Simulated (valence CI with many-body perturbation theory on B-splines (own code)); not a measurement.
## Which ion has this spectrum?

A relativistic CI+MBPT calculation for an atom or ion with 14 electrons gives these levels (× 10³ cm⁻¹):

| J | Parity | E | g |
| --- | --- | --- | --- |
| 0 | even | 0.00 |  |
| 1 | even | 24057 | 1.47 |
| 2 | even | 24160 | 1.13 |
| 2 | odd | 26724 | 1.45 |
| 1 | odd | 27010 | 1.03 |
| 2 | odd | 27064 | 0.75 |
| 1 | odd | 27829 | 0.90 |
| 1 | even | 29809 | 0.46 |
| 2 | even | 29922 | 1.07 |
| 2 | odd | 31744 | 1.26 |
| 3 | odd | 31784 | 1.08 |
| 3 | even | 34422 | 1.30 |
| 2 | even | 34638 | 1.03 |
| 2 | even | 48367 | 1.30 |

The energies are calculated, and their last digits are not significant.

Task: Which is it?
A. Mc101+
B. Mt95+
C. Cn98+
D. Nh99+

Result: C. Cn98+, ground level (3s^2 3p1/2^2) J=0.

The calculation behind this took 3.1 min (wall time) on one thread of Arm Neoverse V2. The host was shared, so the time is rough.
